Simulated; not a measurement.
Reactions of CH₇AlO₂Si, SMILES `[CH3][Al]([OH])[SiH2]O`.

Gas-phase electronic energies from the program, PBE0-D4/def2-TZVP geometries. CCSD(T)/CBS is the MP2 limit (def2-TZVPP, def2-QZVPP) plus CCSD(T) − MP2 in def2-TZVPP, frozen cores. This one scheme is used for every species. For Ga, Ge, Se outer-core shells are correlated without core-valence functions, which leaves a few kJ/mol of doubt a bond. Scalar relativity is left out up to krypton. Each species was taken in one conformer, which may not be the lowest. Close contacts that the SMILES don't draw, and that count in the energies: Ga···O 2.10 Å in `[CH3][Al]([OH])[Se][GaH2]`.

Task: Order these by ΔE at CCSD(T)/CBS, lowest first. (Estimate.)
A. `[CH3][Al]([OH])[SiH2]O` + `N=CF` → `O[SiH2]/N=C/F` + `[CH3][AlH][OH]`
B. `[CH3][Al]([OH])[SiH2]O` + NH₃ → `[CH3][Al]([NH2])[OH]` + `O[SiH3]`
C. `[CH3][Al]([OH])[SiH2]O` → `[CH3][AlH][OH]` + `O[SiH]`
D. `[CH3][Al]([OH])[SiH2]O` + `[SH][GeH3]` → `O[SiH2][GeH2][SH]` + `[CH3][AlH][OH]`
E. `[CH3][Al]([OH])[SiH2]O` + `[GaH2][SeH]` → `[CH3][Al]([OH])[Se][GaH2]` + `O[SiH3]`
F. `[CH3][Al]([OH])[SiH2]O` + H–F → `[CH3][Al]([OH])[SiH2]F` + H₂O
G. `[CH3][Al]([OH])[SiH2]O` + `C[NH][GeH3]` → `C[N]([GeH3])[SiH2]O` + `[CH3][AlH][OH]`
H. `[CH3][Al]([OH])[SiH2]O` + `C=CS[SiH3]` → `C=CS[SiH2]C` + `[OH][AlH][SiH2]O`

Result: E (-1.81 eV), B (-1.07 eV), G (-0.95 eV), A (-0.79 eV), F (-0.50 eV), D (-0.23 eV), H (+0.01 eV), C (+1.78 eV).

Largest T1 diagnostic: 0.016, for `O[SiH]`.

Wall-clock times of runs on species here (2 to 14 atoms): PBE0-D4/def2-TZVPP single point (20 runs), 0.15 to 7 s each on 2 to 4 threads, plus one NVIDIA H100 GPU for 2 of the runs; PBE0-D4/def2-TZVP vibrational analysis (17 runs), 0.8 s to 3.6 min each on 2 to 4 threads, plus one NVIDIA H100 GPU for one of the runs. They ran on various AMD EPYC, Arm Neoverse and Intel Xeon processors (where recorded). Some hosts and some GPUs were shared with other jobs. The program was a development build.
